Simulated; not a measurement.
Reactions of C₃H₉AlSi, SMILES `C=C(C)[SiH2][AlH2]`.

Isolated molecules relaxed with PBE0-D4/def2-TZVP; ΔE leaves out vibrations. CCSD(T)/CBS adds triple-zeta CCSD(T) − MP2 to the extrapolated MP2 energy (def2 sets, frozen cores). This one scheme is used for every species, atoms too. For atomizations the MP2-based limit and the directly extrapolated one differ by several kJ/mol either way, and by 10 to 25 for some Ge, Se and Sn compounds, so smaller differences from it don't rank the levels. Functionals use def2-TZVPP. Open shells (•) are unrestricted, without spin–orbit coupling. Spin–orbit coupling would lower the free atoms: a little for Al, C, Si. Elements past krypton have def2 core potentials. For Ge, I, Te outer-core shells are correlated without core-valence functions, so the limit isn't a true one: a few kJ/mol of doubt a bond, and 10 to 20 or more in all where bonds break to atoms. Scalar relativity is left out up to krypton. One conformer a species, not always the lowest.

| reaction | PBE0-D4 (eV) | ωB97X-V (eV) | CCSD(T)/CBS(def2) (eV) |
| --- | --- | --- | --- |
| `C=C(C)[SiH2][AlH2]` → `C=[C](C)[AlH2]` + `[SiH2]` | 2.62 | 2.51 | 2.41 |
| `C=C(C)[SiH2][AlH2]` → `C/[C]([AlH2])=C\[SiH3]` | 0.11 | 0.03 | 0.02 |
| `C=C(C)[SiH2][AlH2]` → `C=[CH][AlH][CH2][SiH3]` | -0.44 | -0.53 | -0.57 |
| `C=C(C)[SiH2][AlH2]` + `[GeH3][TeH]` → `C[Te][GeH3]` + `C=C[SiH2][AlH2]` | 0.10 | 0.10 | 0.02 |
| `C=C(C)[SiH2][AlH2]` + CH₃NH₂ → `CN[SiH2][AlH2]` + `C=CC` | -0.33 | -0.37 | -0.36 |
| `C=C(C)[SiH2][AlH2]` → `C[C@H]1[AlH][Si@@H]1C` | -0.03 | 0.12 | 0.13 |
| `C=C(C)[SiH2][AlH2]` + HI → `C=C(C)I` + `[AlH2][SiH3]` | 0.35 | 0.34 | 0.29 |
| `C=C(C)[SiH2][AlH2]` + H–F → `C=C(C)[SiH2]F` + `[AlH3]` | -1.17 | -1.40 | -1.33 |
| `C=C(C)[SiH2][AlH2]` → Al• + 3 C• + 9 H• + Si• | 50.81 | 50.95 | 50.78 |
| `C=C(C)[SiH2][AlH2]` → `C=[CH][Al]([CH3])[SiH3]` | -0.50 | -0.49 | -0.53 |

Largest T1 diagnostic: 0.018, for Al•.

Wall times of runs on species here (2 to 14 atoms): PBE0-D4/def2-TZVPP single point (19 runs), 0.15 to 4.9 s each; wB97X-V/def2-TZVPP single point (19 runs), 0.4 to 13 s each; PBE0-D4/def2-TZVP relaxation (19 runs), 0.76 s to 2.2 min each; PBE0-D4/def2-TZVP vibrational analysis (12 runs), 0.9 s to 3.4 min each; CCSD(T)/def2-TZVPP single point (19 runs), 0.25 s to 14 min each. They ran on 2 to 4 threads of various AMD EPYC and Arm Neoverse processors (where recorded). Some hosts were shared, so the times are rough. The program was a development build.
